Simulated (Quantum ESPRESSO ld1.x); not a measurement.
Results of a calculation; reference values are marked as such.
All-electron atom: U IV in [Rn] 5f1 6d2 (not the ground configuration).

Level of theory: Dirac Kohn-Sham, LDA (Slater exchange, Perdew-Zunger correlation), spin-unpolarised, spherical densities, point nucleus; open shells are shared between the two j in proportion to 2j + 1 (ld1.x of Quantum ESPRESSO 7.5).

Energy parts (eV):
part                    energy
total                  -763742
kinetic                 937080
electron-nucleus      -1970232
Hartree                 282016
exchange-correlation    -12606

Orbitals (lengths in bohr, moments of r in powers of bohr):
| orbital | occ. | eigenvalue (eV) | <r^4> |
|---|---|---|---|
| 1s1/2 | 2 | -115782.405 | 1.957e-07 |
| 2s1/2 | 2 | -21651.270 | 0.00002658 |
| 2p1/2 | 2 | -20878.975 | 0.00001522 |
| 2p3/2 | 4 | -17053.227 | 0.00002874 |
| 3s1/2 | 2 | -5490.230 | 0.0009464 |
| 3p1/2 | 2 | -5139.530 | 0.0008031 |
| 3p3/2 | 4 | -4258.154 | 0.001276 |
| 3d3/2 | 4 | -3702.817 | 0.0008078 |
| 3d5/2 | 6 | -3523.989 | 0.0009224 |
| 4s1/2 | 2 | -1422.971 | 0.01925 |
| 4p1/2 | 2 | -1265.230 | 0.01961 |
| 4p3/2 | 4 | -1035.131 | 0.02994 |
| 4d3/2 | 4 | -783.910 | 0.03143 |
| 4d5/2 | 6 | -741.609 | 0.03533 |
| 4f5/2 | 6 | -411.241 | 0.03773 |
| 4f7/2 | 8 | -400.216 | 0.03993 |
| 5s1/2 | 2 | -342.323 | 0.3458 |
| 5p1/2 | 2 | -280.947 | 0.4152 |
| 5p3/2 | 4 | -225.931 | 0.6372 |
| 5d3/2 | 4 | -135.965 | 1.065 |
| 5d5/2 | 6 | -127.726 | 1.207 |
| 5f5/2 | 0.428571 | -33.618 | 7.356 |
| 5f7/2 | 0.571429 | -32.590 | 7.992 |
| 6s1/2 | 2 | -76.897 | 7.419 |
| 6p1/2 | 2 | -58.239 | 11.29 |
| 6p3/2 | 4 | -48.039 | 18.19 |
| 6d3/2 | 0.8 | -25.856 | 59.22 |
| 6d5/2 | 1.2 | -24.860 | 67.10 |

The highest occupied level is 6d5/2 at -24.860 eV. Summed over all electrons, <r^2> = 57.97 bohr^2, which gives a Langevin (diamagnetic) susceptibility term of -45.9 x 10^-6 cm^3/mol. The density falls to 0.001 e/bohr^3 at r = 3.95 bohr.

Run time: the run behind this took 1.7 s of wall time on one thread (processor not recorded).
